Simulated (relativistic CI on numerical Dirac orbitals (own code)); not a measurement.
# Sensitivity of the levels of U²¹⁺ to α

Computed by Dirac-Coulomb-Breit CI, orbitals from a KLI potential per configuration, derivatives by finite differences, unscaled Slater integrals, QED left out (own radial code, finite nucleus).

CI space (outside the closed core [Kr] 4d10 4f14): 5s²5p⁶5d³, 5s²5p⁶5d²5f, 5s²5p⁵5d⁴, 5s²5p⁶5d5f², 5s²5p⁶5d²6s, 5s5p⁶5d⁴, 5s²5p⁶5d²6p, 5s²5p⁶5d6s². Levels of other configurations are missing.

With x = (α/α₀)² − 1 an excitation energy changes as ω = ω₀ + qx; K = 2q/ω₀ is the relative enhancement. Terms are leading LS components, so labels can repeat.

Lowest level 5s²5p⁶5d³ ⁴F3/2.

| Level | ω₀ (cm⁻¹) | q (cm⁻¹) | K |
| --- | --- | --- | --- |
| 5s²5p⁶5d³ ⁴F5/2 | 67858 | 81430 | 2.4 |
| 5s²5p⁶5d³ ⁴P3/2 | 79099 | 78370 | 1.98 |
| 5s²5p⁶5d³ ²G7/2 | 86985 | 84850 | 1.95 |
| 5s²5p⁶5d³ ⁴P1/2 | 88261 | 80190 | 1.82 |
| 5s²5p⁶5d³ ²G9/2 | 89909 | 81000 | 1.8 |
| 5s²5p⁶5d³ ⁴P5/2 | 126238 | 92100 | 1.46 |
| 5s²5p⁶5d³ ⁴F7/2 | 153695 | 160200 | 2.08 |
| 5s²5p⁶5d³ ⁴F9/2 | 162456 | 163900 | 2.02 |
| 5s²5p⁶5d³ ⁴P3/2 | 168361 | 162600 | 1.93 |
| 5s²5p⁶5d³ ²P1/2 | 173661 | 162800 | 1.88 |
| 5s²5p⁶5d³ ²D5/2 | 179004 | 155400 | 1.74 |
| 5s²5p⁶5d³ ²H11/2 | 182180 | 162800 | 1.79 |
| 5s²5p⁶5d³ ²D5/2 | 191569 | 166500 | 1.74 |
| 5s²5p⁶5d³ ²F7/2 | 196048 | 161300 | 1.65 |
| 5s²5p⁶5d³ ²D3/2 | 225530 | 173200 | 1.54 |
| 5s²5p⁶5d³ ²G9/2 | 246248 | 244700 | 1.99 |
| 5s²5p⁶5d³ ²D3/2 | 270395 | 236000 | 1.75 |
| 5s²5p⁶5d³ ²D5/2 | 288510 | 239800 | 1.66 |
| 5s²5p⁵5d⁴ ⁴P°3/2 | 788633 | 44350 | 0.112 |
| 5s²5p⁵5d⁴ ⁶D°5/2 | 839059 | 127000 | 0.303 |
| 5s²5p⁵5d⁴ ⁶D°7/2 | 855157 | 136700 | 0.32 |
| 5s²5p⁵5d⁴ ⁴P°1/2 | 857649 | 128300 | 0.299 |
| 5s²5p⁵5d⁴ ⁴F°9/2 | 860262 | 130400 | 0.303 |

At this charge energies of transitions that change n are usually good to better than 1 %, and those within a shell (Δn = 0) to a few per cent. Terms inside the open d or f shell come out too wide with unscaled integrals, by 10 to 20 % near the neutral atom and by less at high charge.
